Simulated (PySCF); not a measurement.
C3H5FO2, SMILES F[C@@H](C)C(=O)O. Heavy atoms are numbered as in [CH3:1][C@H:2]([F:3])[C:4](=[O:5])[OH:6]. Hydrogens are named by the atom that carries them.

Geometry optimised at PBE0-D3(BJ)/def2-SVP. Other conformers were not sampled.

Level of theory: PBE/def2-TZVP (PySCF).

ESP charges are fitted to the potential on shells at 1.4 to 2.0 van der Waals radii. Atomic charges (e), one atom of each kind:

```
atom      Löwdin  ESP fit  meta-Löwdin  Mulliken
--------  ------  -------  -----------  --------
C1 (CH3)   -0.28    -0.47        -0.36     -0.36
C2 (CH)    -0.37     0.38         0.15      0.12
F3          0.16    -0.25        -0.29     -0.18
C4         -0.55     0.51         0.47      0.19
O5          0.13    -0.51        -0.44     -0.27
O6 (OH)     0.15    -0.52        -0.42     -0.29
H on C1     0.13     0.15         0.13      0.12
H on C2     0.16     0.02         0.13      0.09
H on O6     0.20     0.43         0.35      0.31
```

Computed Mayer and Wiberg (Löwdin basis) orders of the bonds:
```tsv
bond	Mayer	Wiberg
C1–C2	1.01	1.27
C2–F3	1.09	1.68
C2–C4	0.93	1.11
C4–O5	2.06	2.68
C4–O6	1.28	1.84
```
